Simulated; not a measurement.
Reactions of H8O3Si3 (`O[Si](O)([SiH3])O[SiH3]`).

Isolated molecules relaxed with PBE0-D4/def2-TZVP; ΔE leaves out vibrations. CCSD(T)/CBS adds triple-zeta CCSD(T) − MP2 to the extrapolated MP2 energy (def2 sets, frozen cores). This one scheme is used for every species, atoms too. Functionals use def2-TZVPP. No spin–orbit coupling; open shells (•) take unrestricted orbitals. Spin–orbit coupling would lower the free atoms: a little for O, Si. For Br outer-core shells are correlated without core-valence functions, so the limit isn't a true one: a few kJ/mol of doubt a bond, and 10 to 20 or more in all where bonds break to atoms. Scalar relativity is left out up to krypton. Each species was taken in one conformer, which may not be the lowest.

| reaction | PBE0-D4 (eV) |
| --- | --- |
| `O[Si](O)([SiH3])O[SiH3]` + `C=C` → `C=C[Si](O)(O)O[SiH3]` + SiH₄ | -0.11 |
| `O[Si](O)([SiH3])O[SiH3]` + CH₃OH → `CO[Si](O)(O)O[SiH3]` + SiH₄ | -1.21 |
| `O[Si](O)([SiH3])O[SiH3]` + H–F → `O[Si](O)(F)O[SiH3]` + SiH₄ | -1.61 |
| `O[Si](O)([SiH3])O[SiH3]` + H₂ → `O[SiH]([SiH3])O[SiH3]` + H₂O | 1.01 |
| `O[Si](O)([SiH3])O[SiH3]` + H–F → `O[Si](O)(F)[SiH3]` + `O[SiH3]` | -0.24 |
| `O[Si](O)([SiH3])O[SiH3]` + HBr → `O[Si](O)([SiH3])Br` + `O[SiH3]` | 0.18 |
| `O[Si](O)([SiH3])O[SiH3]` + CH₄ → `C[Si](O)(O)[SiH3]` + `O[SiH3]` | 1.41 |
| `O[Si](O)([SiH3])O[SiH3]` + `C=C` → `C=C[Si](O)(O)[SiH3]` + `O[SiH3]` | 1.25 |
| `O[Si](O)([SiH3])O[SiH3]` → 8 H• + 3 O• + 3 Si• | 50.95 |
| `O[Si](O)([SiH3])O[SiH3]` → `O[Si]O` + `[SiH3]O[SiH3]` | 1.80 |

(1) Give the CCSD(T)/CBS values in the same order. (An estimate is asked.)

Largest T1 diagnostic: 0.015, for `O[Si]O`.

Results:

(1) The program gave: -0.19, -1.37, -1.76, 1.06, -0.23, 0.26, 1.49, 1.34, 52.13, 1.62 eV.

Wall-clock times of runs on species here (2 to 15 atoms): PBE0-D4/def2-TZVPP single point (20 runs), 0.05 to 10 s each on 2 to 4 threads, plus one NVIDIA H100 GPU for 5 of the runs; PBE0-D4/def2-TZVP vibrational analysis (15 runs), 0.15 s to 3.5 min each on 2 to 4 threads, plus one NVIDIA H100 GPU for one of the runs. They ran on various AMD EPYC, Arm Neoverse and Intel Xeon processors (where recorded). Some hosts and some GPUs were shared, and the program was a development build.
